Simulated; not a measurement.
**Isomers of C5H9NO**

2 of its isomers, all singlets with charge 0: A = N-methylpyrrolidone (NMP) `CN1CCCC1=O`; B = 2-methoxyisobutyronitrile `COC(C)(C)C#N`.

Shapes, held fixed at every level: PBE0-D4/def2-TZVP. Flexible molecules stand in one conformer, not always the lowest. Programs: an electronic-structure code.

A:

```xyz
16

C     1.9581    0.5055    0.6620
N     0.6114    0.2079    0.2763
C     0.2101   -1.0974   -0.1860
C    -1.3137   -0.9860   -0.2756
C    -1.5566    0.5020   -0.4959
C    -0.3269    1.1751    0.0827
O    -0.1814    2.3560    0.3119
H     2.2595   -0.0943    1.5259
H     2.0051    1.5626    0.9224
H     2.6599    0.3089   -0.1568
H     0.6633   -1.3230   -1.1624
H     0.5343   -1.8749    0.5122
H    -1.7566   -1.2996    0.6723
H    -1.7267   -1.6188   -1.0610
H    -2.4597    0.8895   -0.0259
H    -1.6028    0.7638   -1.5578
```

B:

```xyz
16

C    -1.7331    1.0647    0.2561
O    -1.0799   -0.1627    0.4871
C     0.2865   -0.2200    0.1431
C     0.7578   -1.6039    0.5629
C     0.5284    0.0168   -1.3453
C     1.0372    0.7972    0.9168
N     1.6159    1.5928    1.5114
H    -2.7245    0.9702    0.6972
H    -1.2089    1.8979    0.7386
H    -1.8433    1.2790   -0.8123
H     1.8254   -1.7218    0.3761
H     0.2069   -2.3490   -0.0128
H     0.5609   -1.7601    1.6233
H     0.2493    1.0264   -1.6467
H     1.5839   -0.1241   -1.5815
H    -0.0624   -0.7035   -1.9142
```

Electronic energies in kJ/mol, without zero-point or thermal terms.

```
               level                    kind   B − A
         HF/def2-SVP            Hartree–Fock  +124.7
r2SCAN-D4/def2-TZVPP                meta-GGA  +138.2
  wB97M-V/def2-TZVPP  range-separated hybrid  +121.3
  wB97X-V/def2-TZVPP  range-separated hybrid  +132.3
    CCSD(T)/def2-SVP   coupled cluster or CI  +114.8
       CCSD/def2-SVP   coupled cluster or CI  +115.2
CCSD(T)/CBS estimate   coupled cluster or CI  +108.5
```

The highest level, CCSD(T)/CBS estimate, puts A lowest of these. All levels agree on that. The B − A difference spans +108.5 to +138.2 kJ/mol over the levels. The CBS estimate extrapolates MP2 from def2-TZVPP and def2-QZVPP and adds CCSD(T) − MP2 in the triple-zeta set, cores frozen.

Wall time of the runs with 16 atoms in the input, where recorded: r2SCAN-D4/def2-TZVPP single point (2 runs), 2.8 to 6.5 s each; CCSD(T)/def2-SVP single point (2 runs), 3.7 to 6 s each; wB97X-V/def2-TZVPP single point (2 runs), 2.9 to 9 s each; wB97M-V/def2-TZVPP single point (2 runs), 4.2 to 11 s each; PBE0-D4/def2-TZVP vibrational analysis (2 runs), 2.8 to 3.4 min each. They ran on one NVIDIA H100 GPU, with 2 threads of AMD EPYC 7R13. Each time covers all that its run computed. The hosts and some GPUs were shared, so the times are rough. The program was a development build.
